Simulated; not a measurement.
Reaction (redistribution): `C[O][In]([CH3])[O]C` + `N[SiH2]O[SiH3]` → `C[O][In]([CH3])[NH2]` + `CO[SiH2]O[SiH3]`

Program: an electronic-structure code. Geometries: PBE0-D4/def2-TZVP. ΔE: electronic, gas phase. CBS: MP2 limit from def2 TZ/QZ plus the TZ coupled-cluster correction, frozen cores. Functionals use def2-TZVPP. B3LYP here is the variant with VWN-RPA as its local correlation; programs differ in this. HSE06 is defined as in plane-wave codes. Elements past krypton have def2 core potentials. For In outer-core shells are correlated without core-valence functions, which leaves a few kJ/mol of doubt a bond. One conformer a species, not always the lowest.

```tsv
level	ΔE (kcal/mol)	difference from CCSD(T)/CBS
LDA (SPW92)	-6.8	0.8
PBE-D4	-5.9	1.7
revPBE-D4	-5.8	1.8
BLYP-D4	-6.1	1.5
r2SCAN-D4	-6.7	0.9
B97M-V	-5.9	1.7
B3LYP-D4	-6.9	0.7
r2SCANh-D4	-7.1	0.5
r2SCAN0-D4	-7.5	0.1
HSE06-D4	-6.9	0.7
CAM-B3LYP-D4	-7.4	0.2
ωB97X-V	-7.2	0.4
ωB97M-V	-7.6	0.0
B2PLYP	-7.0	0.6
PBE-QIDH	-7.5	0.1
PBE	-5.7	1.9
revPBE	-5.4	2.2
BLYP	-5.7	1.9
r2SCAN	-6.7	0.9
PBE0	-6.7	0.9
B3LYP	-6.6	1.0
r2SCAN0	-7.4	0.2
HSE06	-6.7	0.9
BHLYP	-7.5	0.1
CAM-B3LYP	-7.2	0.4
LC-ωPBE	-6.9	0.7
RPA@PBE/def2-TZVPP	-7.9	-0.3
HF/def2-SVP	-4.9	2.7
CCSD/def2-SVP	-5.3	2.3
CCSD(T)/def2-SVP	-5.3	2.3
HF/def2-TZVPP	-8.0	-0.4
MP2/def2-TZVPP	-8.1	-0.5
SCS-MP2/def2-TZVPP	-8.0	-0.4
CCSD/def2-TZVPP	-8.1	-0.5
CCSD(T)/def2-TZVPP	-7.8	-0.2
MP2/def2-QZVPP	-8.0	-0.4
SCS-MP2/def2-QZVPP	-7.9	-0.3
HF/CBS(def2)	-8.0	-0.4
MP2/CBS(def2)	-7.9	-0.3
CCSD/CBS(def2)	-7.9	-0.3
CCSD(T)/CBS	-7.6	0
```

Largest T1 diagnostic among the species: 0.015.

From PBE to PBE0 (25 % exact exchange), in def2-TZVPP and without D4, ΔE moves by −1.0 kcal/mol. Leaving LDA and LC-ωPBE aside and taking each functional with its dispersion term where it has one, the values, not all of them listed here, spread over 1.9 kcal/mol, from BHLYP-D4 to revPBE-D4. LDA lies −1.2 kcal/mol from PBE without D4.

CCSD(T)/CBS has its own doubt, a few kJ/mol and more with outer-core shells, so smaller differences from it don't rank the levels.

Wall times of runs on species here (11 to 15 atoms): HSE06-D4/def2-TZVPP single point, 2.2 s on 4 threads; BHLYP-D4/def2-TZVPP single point (4 runs), 2.1 to 8.5 s each on 2 to 4 threads, plus one NVIDIA H100 GPU for 2 of the runs; CCSD(T)/def2-SVP single point (4 runs), 2.4 to 12 s each on 2 to 4 threads, plus one NVIDIA H100 GPU for 2 of the runs; PBE0-D4/def2-TZVP vibrational analysis (4 runs), 83 s to 5.5 min each on 2 to 4 threads, plus one NVIDIA H100 GPU for 2 of the runs. They ran on AMD EPYC 7R13 or Arm Neoverse V1 (where recorded). Some hosts and some GPUs were shared, and the program was a development build.
